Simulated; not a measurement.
Q: Coulomb parameter of the 4f shell of the gadolinium ion Gd3+ in the model configuration [Xe] 4f5.5 6s1.5, as a second difference U = [E(n + 0.25) + E(n - 0.25) - 2 E(n)] / (0.25)^2 with all orbitals relaxed. "Bare": the charge of the atom changes with n. "Screened": the 6s shell takes up the change at fixed total charge, which measures U(4f,4f) + U(6s,6s) - 2 U(4f,6s). Method: scalar-relativistic Kohn-Sham, PBE, spin-unpolarised, spherical densities, point nucleus; computed with a radial shooting solver on a logarithmic mesh with Libxc functionals. Estimate both.

A: U(bare) = 20.801 eV, U(screened by 6s) = 9.203 eV, against the Slater integral F0(4f,4f) = 31.987 eV with frozen orbitals.

Time and hardware: 5 timed runs behind this took 0.14 s of wall time each, on one thread (processor not recorded).
